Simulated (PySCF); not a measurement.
Compound: WO2Br2 (singlet state).
SMILES: `[O]=[W](=[O])([Br])[Br]`

The closed-shell ground state was solved at several levels (PySCF, density fitting, gas phase). Isolated species at its PBE0-D3(BJ)/def2-SVP geometry, gas phase. Atoms past krypton carry effective core potentials; spin–orbit coupling is left out.

| level | basis functions | total energy (Eh) | HOMO (eV) | LUMO (eV) | gap (eV) | dipole (D) |
| --- | --- | --- | --- | --- | --- | --- |
| CAM-B3LYP/def2-SVPD | 163 | -5365.4773 | -10.70 | -2.59 | 8.11 | 2.10 |
| PBE0/pcSseg-1 (def2-TZVP on W) | 156 | -5364.7629 | -9.46 | -3.50 | 5.96 | 2.05 |

Q: Estimate the row for KT2/pcSseg-1 (def2-TZVP on W), a basis of 156 functions; the other rows only guide the guess.

A: Total energy -5387.5593 Eh, HOMO -8.15 eV, LUMO -4.25 eV, gap 3.90 eV, dipole 1.98 D.

Q: Over all these levels, which gives the widest orbital gap and which the narrowest?

A: CAM-B3LYP/def2-SVPD (range-separated hybrid) has the widest, 8.11 eV, and KT2/pcSseg-1 (def2-TZVP on W) (GGA) the narrowest, 3.90 eV. Functional and basis both differ between the two, so the spread mixes both effects.

Q: How far do the dipole and the HOMO energy spread over the levels?

A: The dipole runs from 1.98 to 2.10 D (mean 2.04 D) and the HOMO from -10.70 to -8.15 eV.

Wall-clock times with 5 atoms in the input: PBE0/pcSseg-1 W:def2-TZVP NMR shielding, 18 s; KT2/pcSseg-1 W:def2-TZVP NMR shielding, 24 s; TDDFT CAM-B3LYP/def2-SVPD, 2.4 min. They ran on one thread (processor not recorded). The times give a sense of scale, and aren't a controlled comparison.
